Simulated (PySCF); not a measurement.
All values below come from PySCF 2.14.0 with B3LYP-D3(BJ)/def2-TZVP // TPSS-D3(BJ)/def2-SVP. Isolated molecules, 0 K electronic values unless said otherwise. One relaxed conformer stands for a flexible species; it need not be the lowest. B3LYP has the VWN-RPA correlation part, as in Gaussian. 

Reference species: [Mo(Cl)6] (neutral, multiplicity 1).

* **HOMO**: -8.91 eV
* **mean distance from the central atom to its bonded neighbours**: 2.314 Å
* **charge on the central atom (Mulliken)**: 0.92 e

Changed species: [Mo(Cl)(NH2)5] (5 of 6 Cl replaced by NH2; the reference has 0 of 6 Cl replaced by NH2).

Problem. Give the shifts of the HOMO, mean distance from the central atom to its bonded neighbours and charge on the central atom (Mulliken).

Solution. the HOMO rises by 2.58 eV, to -6.33 eV; the mean distance from the central atom to its bonded neighbours decreases by 0.253 Å, to 2.061 Å; the charge on the central atom (Mulliken) goes up by 0.70 e, to 1.62 e.
